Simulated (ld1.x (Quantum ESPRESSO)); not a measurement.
Scattering properties, TM semilocal potential for praseodymium

```
Element                 : praseodymium
Generator               : ld1.x (Quantum ESPRESSO) 7.5
Type                    : norm-conserving Troullier–Martins (semilocal form)
Functional              : PBE
Relativity              : scalar-relativistic
Frozen core             : [Kr] 4d10
Valence charge          : 13
Reference configuration : 4f2.5 5s2 5p6 5d0.5 6s2 6p0
Partial waves           : 5s (bound): rc 1.55 bohr; 5p (bound): rc 2.40 bohr; 5d (bound): rc 3.50 bohr; 4f (bound): rc 1.20 bohr
Local potential         : the f channel
Core correction         : a·sin(br)/r model core, default radius (core density twice the valence density)
```

Occupied shells without a wave of their own: 6s. They enter only through the test configuration that unscreens the potential, and ld1.x also counts them in the model core charge.

The phase is arctan(r·u′/u) with u = r·R(r), unwrapped; energies in Ry, scanned from -5 to 5 Ry. A pole is an energy at which the radial function vanishes at the test radius. The pseudo phase is shifted by a multiple of π to meet the all-electron one at the reference energy, and phase errors are pseudo minus all-electron; the curves can meet again beyond the range given. Levels narrower than the energy grid can be missing from the lists of poles.

For each channel, where are the poles, and over which energies does the pseudopotential scatter like the atom?

| channel | radius (bohr) | reference energy (Ry) | poles, all-electron | poles, pseudo | unbroken range about the reference energy with phases within 0.05 rad | phase error 1 Ry above the reference energy (rad) |
| --- | --- | --- | --- | --- | --- | --- |
| s | 3.82 | -2.98 | -2.97, 0.90 | -2.97, 0.86 | below 2.2 | -0.000 |
| p | 3.82 | -1.67 | -1.63, 1.69 | -1.63, 1.52 | below 0.0 | -0.003 |
| d | 3.82 | -0.18 | 0.13, 3.18 | 0.13, 3.17 | below 1.3 | +0.007 |
| f | 3.82 | -0.26 | -0.24, 2.00 | -0.24, 2.02 | below 3.1 | +0.008 |

ld1.x takes every shell without a wave as core, so the model core holds the 6s electrons as well and exchange and correlation see them twice. This cancels in the reference configuration, but the file is broken for other ones, and its errors say nothing about a proper core correction.

Phases in the s channel:

| E (Ry) | all-electron | pseudo |
| --- | --- | --- |
| -5.00 | 1.446 | 1.446 |
| -4.48 | 1.438 | 1.438 |
| -3.96 | 1.427 | 1.427 |
| -3.44 | 1.412 | 1.412 |
| -2.92 | -1.707 | -1.707 |
| -2.40 | -1.760 | -1.760 |
| -1.88 | -1.797 | -1.797 |
| -1.36 | -1.861 | -1.861 |
| -0.84 | -2.018 | -2.020 |
| -0.32 | -2.933 | -2.968 |
| 0.20 | -4.436 | -4.449 |
| 0.72 | -4.672 | -4.680 |
| 1.24 | -4.774 | -4.783 |
| 1.76 | -4.866 | -4.883 |
| 2.28 | -5.031 | -5.091 |
| 2.80 | -5.864 | -6.426 |
| 3.32 | -7.442 | -7.547 |
| 3.84 | -7.687 | -7.723 |
| 4.36 | -7.772 | -7.795 |
| 4.88 | -7.820 | -7.840 |

Cost: the calculation behind this took 3.8 s of wall time on one thread (processor not recorded).
